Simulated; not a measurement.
Values are calculated unless marked as measured or tabulated.
At VI, configuration [Kr] 4d10 4f14 5s2 5p5 5d10 6s2 6p1 (not the ground configuration). Level of theory: scalar-relativistic Kohn-Sham, BLYP, spin-polarised, spherical densities, finite nucleus; open shells are filled with parallel spins first (spin-orbit coupling, left out, can overturn this in heavy ions); Fermi nuclear charge, rms radius 5.5391 fm (a radial shooting solver on a logarithmic mesh with Libxc functionals).

Unscreened Slater integrals over Kohn-Sham orbitals (cm^-1). They are taken over the spin-up orbitals.

integral    value
F0(6p,6p)   96195
F2(6p,6p)   53273
F0(6p,6s)  103280
G1(6p,6s)   66248
F0(6p,5d)  115660
F2(6p,5d)   40855
G1(6p,5d)   14012
G3(6p,5d)   12978
F0(6p,5p)  118970
F2(6p,5p)   34121
G0(6p,5p)  6173.6
G2(6p,5p)  8535.2
F0(6s,6s)  113250
F0(6s,5d)  132190
G2(6s,5d)   25784
F0(6s,5p)  136960
G1(6s,5p)   12083
F0(5d,5d)  182770
F2(5d,5d)   96934
F4(5d,5d)   65583
F0(5d,5p)  199340
F2(5d,5p)  103230
G1(5d,5p)  127460
G3(5d,5p)   80029
F0(5p,5p)  222700
F2(5p,5p)  120430

Derived for the open shells (J is the average intra-shell exchange parameter used in DFT+U). 5p: J = F2/5 = 24090 cm^-1. 6p: J = F2/5 = 10650 cm^-1.

The calculation behind this took 0.24 s (wall time) on one thread (processor not recorded).
